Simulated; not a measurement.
Two isomers of C2H5ClO2Si: A = `O/C=C(\Cl)[SiH2]O`, B = `O/C=C(\O)[SiH2]Cl`.

Gas-phase electronic energies from the program, PBE0-D4/def2-TZVP geometries. CCSD(T)/CBS is the MP2 limit (def2-TZVPP, def2-QZVPP) plus CCSD(T) − MP2 in def2-TZVPP, frozen cores. Double bonds are as drawn, so ΔE can hold a change between cis and trans. DFT in def2-TZVPP. B3LYP here is the variant with VWN-RPA as its local correlation; programs differ in this. Each species was taken in one conformer, which may not be the lowest.

Q: Which is lower in electronic energy at CCSD(T)/CBS, and by how much? (Best estimate.)

A: the program gave: A, by 4.9 kcal/mol.

Q: Give E(B) − E(A) in kcal/mol with B2PLYP, PBE0-D4, PBE-D4, CCSD/def2-TZVPP, CCSD(T)/def2-TZVPP, B3LYP-D4, HF/def2-TZVPP. (An estimate is asked.)

A: Computed: B2PLYP 4.7, PBE0-D4 2.7, PBE-D4 2.5, CCSD/def2-TZVPP 4.6, CCSD(T)/def2-TZVPP 4.8, B3LYP-D4 4.0, HF/def2-TZVPP 4.0. None reverses the order clearly.

Largest T1 diagnostic: 0.013.

In def2-TZVPP, CCSD(T) changes the Hartree–Fock value by +0.8 kcal/mol (the triples alone add +0.2 kcal/mol) and MP2 changes it by +2.0 kcal/mol.

Wall times of runs on species here (11 atoms): PBE-D4/def2-TZVPP single point (2 runs), 3 to 3.1 s each; CCSD(T)/def2-TZVPP single point (2 runs), 5.1 to 5.2 min each. They ran on 4 threads of Arm Neoverse V1 or Arm Neoverse V2. The hosts were shared, and the program was a development build.
